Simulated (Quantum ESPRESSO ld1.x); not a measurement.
Values are calculated unless marked as measured or tabulated.
Task: The aim is neutral thorium in [Rn] 6d2 7s2. This ld1.x (Quantum ESPRESSO 7.5) run was made with `OMP_NUM_THREADS=1 ld1.x < ld1.in > ld1.out`. Can the result be used? Name any fault.

```
 &input
    zed=0.0,
    iswitch=1,
    rel=0,
    dft='PZ',
    config='[Rn] 6d2 7s2',
    prefix='ld1',
    max_out_wfc=37,
    file_charge='ld1.rho',
 /
```

Output (excerpt):

```
     Program LD1 v.7.5 starts

WARNING: Atom    not found
```

Result: No (crashed). The line at issue: zed=0.0. A zed of zero is read as not set; no element symbol is given either, so there is no nucleus and the run dies. The sound input gives -24353.8079 hartree.

Run times: of two timed runs behind this (1 unconverged or failed), the shorter lasted 0.61 s of wall time and the longer 0.7 s, on one thread of Intel Xeon at 2.6 GHz. The hosts were shared, so the times are rough.
